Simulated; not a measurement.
Reactions of `[CH3][AlH][B](C)F`.

Program: an electronic-structure code. Geometries: PBE0-D4/def2-TZVP. ΔE: electronic, gas phase. CBS: MP2 limit from def2 TZ/QZ plus the TZ coupled-cluster correction, frozen cores. This one scheme is used for every species. For Ge outer-core shells are correlated without core-valence functions, which leaves a few kJ/mol of doubt a bond. Scalar relativity is left out up to krypton. Each species was taken in one conformer, which may not be the lowest.

Q: Order these by ΔE at CCSD(T)/CBS, lowest first. (Best estimate.)
A. `[CH3][AlH][B](C)F` + GeH₄ → `[CH3][AlH][B](F)[GeH3]` + CH₄
B. `[CH3][AlH][B](C)F` + `[BH2][AlH][O][SiH3]` → `[BH2][AlH][AlH][CH3]` + `CB(F)O[SiH3]`
C. `[CH3][AlH][B](C)F` + `C[SiH2]O` → `[CH3][AlH][O][SiH2]C` + `CBF`
D. `[CH3][AlH][B](C)F` + H₂ → `CBF` + `[CH3][AlH2]`
E. `[CH3][AlH][B](C)F` + `CO[SiH2]O[SiH3]` → `CB(F)O[SiH3]` + `CO[SiH2][AlH][CH3]`
F. `[CH3][AlH][B](C)F` + `C[O][GeH]([OH])[OH]` → `C[O][GeH]([OH])[O]C` + `C[B](F)[AlH2]`
G. `[CH3][AlH][B](C)F` + `C[CH2][GeH3]` → `[CH3][AlH][CH2][GeH3]` + `CB(C)F`
H. `[CH3][AlH][B](C)F` + `C=C(C)O` → `C=C(C)B(C)F` + `[CH3][AlH][OH]`

A: H (-259.1 kJ/mol), C (-214.7 kJ/mol), G (-118.3 kJ/mol), D (-62.3 kJ/mol), E (-51.5 kJ/mol), B (-34.8 kJ/mol), A (+16.9 kJ/mol), F (+99.5 kJ/mol).

Largest T1 diagnostic: 0.013, for `[CH3][AlH][B](F)[GeH3]`.

Wall-clock times of runs on species here (2 to 14 atoms): PBE0-D4/def2-TZVP relaxation (23 runs), 0.15 s to 3.7 min each on 2 to 4 threads, plus one NVIDIA H100 GPU for one of the runs; PBE0-D4/def2-TZVP vibrational analysis (17 runs), 0.15 s to 4.3 min each on 2 to 4 threads. They ran on various AMD EPYC, Arm Neoverse and Intel Xeon processors (where recorded). Some hosts and some GPUs were shared, and the program was a development build.
